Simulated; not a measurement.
# Nudged elastic band run: BClH5O2P

input.yaml

```yaml
crystal:
  periodic: [false, false, false]
  atoms:
    - { symbol: B, position_ang: [0.099402, -0.560056, 0.086045] }
    - { symbol: O, position_ang: [-0.166855, -0.903179, 1.388382] }
    - { symbol: H, position_ang: [-1.1065, -0.798286, 1.632831] }
    - { symbol: Cl, position_ang: [1.786546, -0.725136, -0.441626] }
    - { symbol: O, position_ang: [-0.790335, -0.104587, -0.854989] }
    - { symbol: H, position_ang: [-1.705191, -0.031892, -0.521145] }
    - { symbol: P, position_ang: [0.585602, 3.034584, 1.239148] }
    - { symbol: H, position_ang: [1.854078, 2.613747, 0.716266] }
    - { symbol: H, position_ang: [-0.120444, 2.498278, 0.107922] }
    - { symbol: H, position_ang: [0.428798, 1.818528, 1.988965] }
basis:
  gaussian: { orbitals: "6-31G*" }
hamiltonian:
  xc: pbe
  dispersion: d4
neb:
  order_check: false
  images: 5
  f_tol: 0.03
  max_iterations: 60
  final_atoms:
    - { symbol: B, position_ang: [0.32781813, 0.5266615, -0.12400931] }
    - { symbol: O, position_ang: [-0.34781914, -0.54754795, 2.04466895] }
    - { symbol: H, position_ang: [-1.21869535, -0.10147823, 2.05393861] }
    - { symbol: Cl, position_ang: [1.71398897, -0.57329975, -0.43695497] }
    - { symbol: O, position_ang: [-0.89937999, 0.28167836, -0.6680491] }
    - { symbol: H, position_ang: [-0.93309232, -0.61674393, -1.05869239] }
    - { symbol: P, position_ang: [0.65342073, 2.21054565, 0.80396931] }
    - { symbol: H, position_ang: [1.72676736, 2.66597049, -0.02580934] }
    - { symbol: H, position_ang: [-0.35713236, 2.97204492, 0.13085854] }
    - { symbol: H, position_ang: [0.19922496, 0.02416993, 2.6218787] }
  initial_path:
    images:
      - { positions_ang: [[0.099402, -0.560056, 0.086045], [-0.166855, -0.903179, 1.388382], [-1.1065, -0.798286, 1.632831], [1.786546, -0.725136, -0.441626], [-0.790335, -0.104587, -0.854989], [-1.705191, -0.031892, -0.521145], [0.585602, 3.034584, 1.239148], [1.854078, 2.613747, 0.716266], [-0.120444, 2.498278, 0.107922], [0.428798, 1.818528, 1.988965]] }
      - { positions_ang: [[0.07883161, -0.37171433, 0.05369588], [-0.1127708, -0.60876943, 1.50835898], [-1.0413851, -0.64503752, 1.7749668], [1.74746978, -0.45811691, -0.59479589], [-0.91532812, -0.07934267, -0.81855118], [-1.68642303, -0.3199816, -0.53443133], [0.5296704, 2.70775218, 1.06754228], [1.72270349, 2.41782919, 1.04032772], [0.1868189, 2.62686052, -0.04879352], [0.35551388, 1.57252157, 1.89347926]] }
      - { positions_ang: [[0.05826122, -0.18337267, 0.02134677], [-0.05868659, -0.31435985, 1.62833596], [-0.97627021, -0.49178905, 1.91710261], [1.70839356, -0.19109782, -0.74796579], [-1.04032124, -0.05409833, -0.78211337], [-1.66765506, -0.60807119, -0.54771766], [0.4737388, 2.38092036, 0.89593656], [1.59132897, 2.22191138, 1.36438945], [0.4940818, 2.75544304, -0.20550904], [0.28222975, 1.32651513, 1.79799352]] }
      - { positions_ang: [[0.03769083, 0.004969, -0.01100235], [-0.00460239, -0.01995028, 1.74831295], [-0.91115531, -0.33854057, 2.05923841], [1.66931734, 0.07592127, -0.90113568], [-1.16531437, -0.028854, -0.74567555], [-1.64888709, -0.89616079, -0.56100399], [0.4178072, 2.05408855, 0.72433084], [1.45995446, 2.02599356, 1.68845117], [0.8013447, 2.88402556, -0.36222456], [0.20894563, 1.0805087, 1.70250778]] }
      - { positions_ang: [[0.13439993, 0.1788665, -0.04867134], [-0.11900797, -0.19581617, 1.84709828], [-1.01366865, -0.25951979, 2.05747181], [1.68420788, -0.14048574, -0.74640878], [-1.07666957, 0.07465679, -0.71980007], [-1.41028883, -0.80302184, -0.72690013], [0.49634504, 2.10624092, 0.75087699], [1.54889209, 2.23931921, 1.117031], [0.41518568, 2.91336535, -0.19786353], [0.20570541, 0.72839578, 2.00896475]] }
      - { positions_ang: [[0.23110903, 0.352764, -0.08634032], [-0.23341356, -0.37168206, 1.94588362], [-1.116182, -0.18049901, 2.05570521], [1.69909843, -0.35689274, -0.59168188], [-0.98802478, 0.17816757, -0.69392459], [-1.17169058, -0.70988288, -0.89279626], [0.57488289, 2.15839329, 0.77742315], [1.63782973, 2.45264485, 0.54561083], [0.02902666, 2.94270513, -0.03350249], [0.20246518, 0.37628285, 2.31542173]] }
      - { positions_ang: [[0.32781813, 0.5266615, -0.12400931], [-0.34781914, -0.54754795, 2.04466895], [-1.21869535, -0.10147823, 2.05393861], [1.71398897, -0.57329975, -0.43695497], [-0.89937999, 0.28167836, -0.6680491], [-0.93309232, -0.61674393, -1.05869239], [0.65342073, 2.21054565, 0.80396931], [1.72676736, 2.66597049, -0.02580934], [-0.35713236, 2.97204492, 0.13085854], [0.19922496, 0.02416993, 2.6218787]] }
```

Run as:

```bash
$ dft run input.yaml --threads 2 --pin off --max-ram 3072MiB --backend cpu --events-out ev --progress --plain --runs-dir out
```

Output, in part (warnings, iteration lines):

```
NEB end point (image 0): max|allowed force component| = 1.202e-2 eV/Å (the criterion of neb.relax_end_points is 1.000e-2)
NEB end point (image 6): max|allowed force component| = 1.892e-2 eV/Å (the criterion of neb.relax_end_points is 1.000e-2)
NEB iter   1: max|band force component| = 1.390e1 eV/Å  barrier→ = 5.6221 eV  barrier← = 4.6895 eV  Δτ_max = 0.2000 Å  (198 SCF iters)
NEB iter   2: max|band force component| = 5.194e0 eV/Å  barrier→ = 3.3282 eV  barrier← = 2.3956 eV  Δτ_max = 0.2000 Å  (172 SCF iters)
NEB iter   3: max|band force component| = 2.107e0 eV/Å  barrier→ = 2.5524 eV  barrier← = 1.6199 eV  Δτ_max = 0.1985 Å  (165 SCF iters)
NEB iter   4: max|band force component| = 1.136e0 eV/Å  barrier→ = 2.1859 eV  barrier← = 1.2533 eV  Δτ_max = 0.1980 Å  (159 SCF iters)
NEB iter   5: max|band force component| = 7.001e-1 eV/Å  barrier→ = 1.8372 eV  barrier← = 0.9046 eV  Δτ_max = 0.1976 Å  (146 SCF iters)
NEB iter   6: max|band force component| = 6.514e-1 eV/Å  barrier→ = 1.6062 eV  barrier← = 0.6737 eV  CI = image 3  Δτ_max = 0.2000 Å  (155 SCF iters)
NEB iter   7: max|band force component| = 8.441e-1 eV/Å  barrier→ = 2.0309 eV  barrier← = 1.0983 eV  CI = image 3  Δτ_max = 0.1001 Å  (150 SCF iters)
NEB iter   8: max|band force component| = 6.773e-1 eV/Å  barrier→ = 2.0929 eV  barrier← = 1.1603 eV  CI = image 3  Δτ_max = 0.2000 Å  (149 SCF iters)
NEB iter   9: max|band force component| = 8.726e-1 eV/Å  barrier→ = 2.1318 eV  barrier← = 1.1992 eV  CI = image 3  Δτ_max = 0.1840 Å  (161 SCF iters)
NEB iter  10: max|band force component| = 1.073e0 eV/Å  barrier→ = 2.0161 eV  barrier← = 1.0835 eV  CI = image 3  Δτ_max = 0.0931 Å  (143 SCF iters)
NEB iter  11: max|band force component| = 1.058e0 eV/Å  barrier→ = 1.8984 eV  barrier← = 0.9658 eV  CI = image 3  Δτ_max = 0.1848 Å  (143 SCF iters)
NEB iter  12: max|band force component| = 1.056e0 eV/Å  barrier→ = 1.8025 eV  barrier← = 0.8699 eV  CI = image 3  Δτ_max = 0.1956 Å  (150 SCF iters)
NEB iter  13: max|band force component| = 1.192e0 eV/Å  barrier→ = 1.8410 eV  barrier← = 0.9084 eV  CI = image 3  Δτ_max = 0.1961 Å  (145 SCF iters)
NEB iter  14: max|band force component| = 1.194e0 eV/Å  barrier→ = 1.8588 eV  barrier← = 0.9263 eV  CI = image 3  Δτ_max = 0.1958 Å  (143 SCF iters)
NEB iter  15: max|band force component| = 1.158e0 eV/Å  barrier→ = 1.8344 eV  barrier← = 0.9018 eV  CI = image 3  Δτ_max = 0.1973 Å  (156 SCF iters)
NEB iter  16: max|band force component| = 1.137e0 eV/Å  barrier→ = 1.7489 eV  barrier← = 0.8163 eV  CI = image 3  Δτ_max = 0.1965 Å  (154 SCF iters)
NEB iter  17: max|band force component| = 1.119e0 eV/Å  barrier→ = 1.6509 eV  barrier← = 0.7183 eV  CI = image 3  Δτ_max = 0.1958 Å  (160 SCF iters)
NEB iter  18: max|band force component| = 8.602e-1 eV/Å  barrier→ = 1.5062 eV  barrier← = 0.5736 eV  CI = image 3  Δτ_max = 0.1979 Å  (160 SCF iters)
NEB iter  19: max|band force component| = 7.220e-1 eV/Å  barrier→ = 1.4199 eV  barrier← = 0.4874 eV  CI = image 3  Δτ_max = 0.1974 Å  (154 SCF iters)
NEB iter  20: max|band force component| = 7.123e-1 eV/Å  barrier→ = 1.3282 eV  barrier← = 0.3956 eV  CI = image 3  Δτ_max = 0.1990 Å  (157 SCF iters)
NEB iter  21: max|band force component| = 5.882e-1 eV/Å  barrier→ = 1.2498 eV  barrier← = 0.3172 eV  CI = image 3  Δτ_max = 0.1997 Å  (149 SCF iters)
NEB iter  22: max|band force component| = 6.276e-1 eV/Å  barrier→ = 1.1767 eV  barrier← = 0.2441 eV  CI = image 3  Δτ_max = 0.1956 Å  (145 SCF iters)
NEB iter  23: max|band force component| = 6.334e-1 eV/Å  barrier→ = 1.1926 eV  barrier← = 0.2600 eV  CI = image 4  Δτ_max = 0.2000 Å  (155 SCF iters)
NEB iter  24: max|band force component| = 2.062e0 eV/Å  barrier→ = 1.3502 eV  barrier← = 0.4176 eV  CI = image 2  Δτ_max = 0.1001 Å  (159 SCF iters)
NEB iter  25: max|band force component| = 1.799e0 eV/Å  barrier→ = 1.2480 eV  barrier← = 0.3155 eV  CI = image 2  Δτ_max = 0.2000 Å  (143 SCF iters)
NEB iter  26: max|band force component| = 1.896e0 eV/Å  barrier→ = 1.6301 eV  barrier← = 0.6975 eV  CI = image 2  Δτ_max = 0.2000 Å  (168 SCF iters)
NEB iter  27: max|band force component| = 2.318e0 eV/Å  barrier→ = 2.0227 eV  barrier← = 1.0901 eV  CI = image 2  Δτ_max = 0.2000 Å  (164 SCF iters)
NEB iter  28: max|band force component| = 1.887e0 eV/Å  barrier→ = 2.4183 eV  barrier← = 1.4858 eV  CI = image 2  Δτ_max = 0.2000 Å  (161 SCF iters)
NEB iter  29: max|band force component| = 1.214e0 eV/Å  barrier→ = 2.1431 eV  barrier← = 1.2105 eV  CI = image 2  Δτ_max = 0.1952 Å  (159 SCF iters)
NEB iter  30: max|band force component| = 8.155e-1 eV/Å  barrier→ = 1.9346 eV  barrier← = 1.0020 eV  CI = image 2  Δτ_max = 0.1995 Å  (146 SCF iters)
NEB iter  31: max|band force component| = 5.133e-1 eV/Å  barrier→ = 1.8961 eV  barrier← = 0.9635 eV  CI = image 2  Δτ_max = 0.2000 Å  (149 SCF iters)
NEB iter  32: max|band force component| = 9.089e-1 eV/Å  barrier→ = 1.8708 eV  barrier← = 0.9383 eV  CI = image 2  Δτ_max = 0.1012 Å  (153 SCF iters)
NEB iter  33: max|band force component| = 3.049e-1 eV/Å  barrier→ = 1.8485 eV  barrier← = 0.9159 eV  CI = image 2  Δτ_max = 0.1508 Å  (142 SCF iters)
NEB iter  34: max|band force component| = 2.117e-1 eV/Å  barrier→ = 1.8355 eV  barrier← = 0.9030 eV  CI = image 2  Δτ_max = 0.1958 Å  (149 SCF iters)
NEB iter  35: max|band force component| = 3.444e-1 eV/Å  barrier→ = 1.8298 eV  barrier← = 0.8972 eV  CI = image 2  Δτ_max = 0.0985 Å  (155 SCF iters)
NEB iter  36: max|band force component| = 3.611e-1 eV/Å  barrier→ = 1.8281 eV  barrier← = 0.8955 eV  CI = image 2  Δτ_max = 0.0491 Å  (147 SCF iters)
NEB iter  37: max|band force component| = 2.639e-1 eV/Å  barrier→ = 1.8271 eV  barrier← = 0.8945 eV  CI = image 2  Δτ_max = 0.0491 Å  (145 SCF iters)
NEB iter  38: max|band force component| = 1.630e-1 eV/Å  barrier→ = 1.8267 eV  barrier← = 0.8941 eV  CI = image 2  Δτ_max = 0.0490 Å  (147 SCF iters)
NEB iter  39: max|band force component| = 1.917e-1 eV/Å  barrier→ = 1.8263 eV  barrier← = 0.8937 eV  CI = image 2  Δτ_max = 0.0984 Å  (145 SCF iters)
NEB iter  40: max|band force component| = 2.745e-1 eV/Å  barrier→ = 1.8259 eV  barrier← = 0.8933 eV  CI = image 2  Δτ_max = 0.0974 Å  (147 SCF iters)
NEB iter  41: max|band force component| = 4.171e-1 eV/Å  barrier→ = 1.8256 eV  barrier← = 0.8930 eV  CI = image 2  Δτ_max = 0.0908 Å  (148 SCF iters)
NEB iter  42: max|band force component| = 5.154e-1 eV/Å  barrier→ = 1.8254 eV  barrier← = 0.8928 eV  CI = image 2  Δτ_max = 0.0980 Å  (147 SCF iters)
NEB iter  43: max|band force component| = 5.639e-1 eV/Å  barrier→ = 1.8253 eV  barrier← = 0.8927 eV  CI = image 2  Δτ_max = 0.0914 Å  (140 SCF iters)
NEB iter  44: max|band force component| = 4.698e-1 eV/Å  barrier→ = 1.8253 eV  barrier← = 0.8927 eV  CI = image 2  Δτ_max = 0.1955 Å  (139 SCF iters)
NEB iter  45: max|band force component| = 7.911e-1 eV/Å  barrier→ = 1.8253 eV  barrier← = 0.8927 eV  CI = image 2  Δτ_max = 0.0962 Å  (138 SCF iters)
NEB iter  46: max|band force component| = 7.242e-1 eV/Å  barrier→ = 1.8253 eV  barrier← = 0.8927 eV  CI = image 2  Δτ_max = 0.1914 Å  (135 SCF iters)
NEB iter  47: max|band force component| = 5.370e-1 eV/Å  barrier→ = 1.8253 eV  barrier← = 0.8927 eV  CI = image 2  Δτ_max = 0.1976 Å  (133 SCF iters)
NEB iter  48: max|band force component| = 5.141e-1 eV/Å  barrier→ = 1.8253 eV  barrier← = 0.8927 eV  CI = image 2  Δτ_max = 0.1984 Å  (123 SCF iters)
NEB iter  49: max|band force component| = 4.374e-1 eV/Å  barrier→ = 1.8253 eV  barrier← = 0.8927 eV  CI = image 2  Δτ_max = 0.1945 Å  (132 SCF iters)
NEB iter  50: max|band force component| = 5.115e-1 eV/Å  barrier→ = 1.8253 eV  barrier← = 0.8927 eV  CI = image 2  Δτ_max = 0.1003 Å  (129 SCF iters)
NEB iter  51: max|band force component| = 4.280e-1 eV/Å  barrier→ = 1.8253 eV  barrier← = 0.8927 eV  CI = image 2  Δτ_max = 0.0993 Å  (121 SCF iters)
NEB iter  52: max|band force component| = 4.225e-1 eV/Å  barrier→ = 1.8253 eV  barrier← = 0.8927 eV  CI = image 2  Δτ_max = 0.0992 Å  (125 SCF iters)
NEB iter  53: max|band force component| = 3.509e-1 eV/Å  barrier→ = 1.8253 eV  barrier← = 0.8927 eV  CI = image 2  Δτ_max = 0.0990 Å  (124 SCF iters)
NEB iter  54: max|band force component| = 3.158e-1 eV/Å  barrier→ = 1.8253 eV  barrier← = 0.8927 eV  CI = image 2  Δτ_max = 0.0982 Å  (122 SCF iters)
NEB iter  55: max|band force component| = 2.836e-1 eV/Å  barrier→ = 1.8253 eV  barrier← = 0.8927 eV  CI = image 2  Δτ_max = 0.0986 Å  (125 SCF iters)
NEB iter  56: max|band force component| = 3.713e-1 eV/Å  barrier→ = 1.8253 eV  barrier← = 0.8927 eV  CI = image 2  Δτ_max = 0.1944 Å  (123 SCF iters)
NEB iter  57: max|band force component| = 4.112e-1 eV/Å  barrier→ = 1.8253 eV  barrier← = 0.8927 eV  CI = image 2  Δτ_max = 0.2000 Å  (126 SCF iters)
NEB iter  58: max|band force component| = 4.863e-1 eV/Å  barrier→ = 1.8253 eV  barrier← = 0.8927 eV  CI = image 2  Δτ_max = 0.1023 Å  (134 SCF iters)
NEB iter  59: max|band force component| = 3.896e-1 eV/Å  barrier→ = 1.8253 eV  barrier← = 0.8927 eV  CI = image 2  Δτ_max = 0.1016 Å  (121 SCF iters)
NEB iter  60: max|band force component| = 3.414e-1 eV/Å  barrier→ = 1.8253 eV  barrier← = 0.8927 eV  CI = image 2  Δτ_max = 0.1011 Å  (120 SCF iters)
Error: NEB band did not converge after 60 iterations: max|band force component| = 3.41e-1 eV/Å (threshold 3.0e-2); raise `neb.max_iterations` in a new run, which can start from the last band evaluated (`neb.initial_path`, with `crystal.atoms` and `neb.final_atoms` set to its first and last images), …
```

The run ended unconverged. The band didn't meet its force threshold, so its energies are provisional: the largest band force was still 0.34 eV/Å, and over the last iterations the top stayed at 1.83 eV. Neighbouring images lie up to 2.2 Å apart, so the band is torn or far too coarse. Inner images lie below an end point, which means an intermediate or an end that isn't the lowest structure nearby. The orbitals stay closed-shell, which can raise the energy where a bond breaks towards radicals; this wasn't checked here.

Final band (atoms are numbered from 1 in the order of the input):

| image | path coordinate (Å) | energy (kJ/mol) | B1–O2 (Å) | P7–H10 (Å) | B1–P7 (Å) |
| --- | --- | --- | --- | --- | --- |
| 0 | 0.00 | 0.0 | 1.37 | 1.44 | 3.81 |
| 1 | 1.42 | -20.0 | 1.36 | 1.44 | 3.67 |
| 2 | 2.83 | 176.1 | 1.54 | 1.74 | 2.41 |
| 3 | 4.96 | 90.1 | 2.52 | 3.04 | 1.95 |
| 4 | 7.09 | 94.1 | 3.16 | 3.46 | 1.95 |
| 5 | 9.21 | 105.0 | 2.94 | 2.97 | 1.96 |
| 6 | 11.36 | 90.0 | 2.51 | 2.88 | 1.95 |

The run took 2.9 min on 2 threads of AMD EPYC 9R45 96-Core Processor (Zen 5) (shared host), peak memory 0.16 GiB.
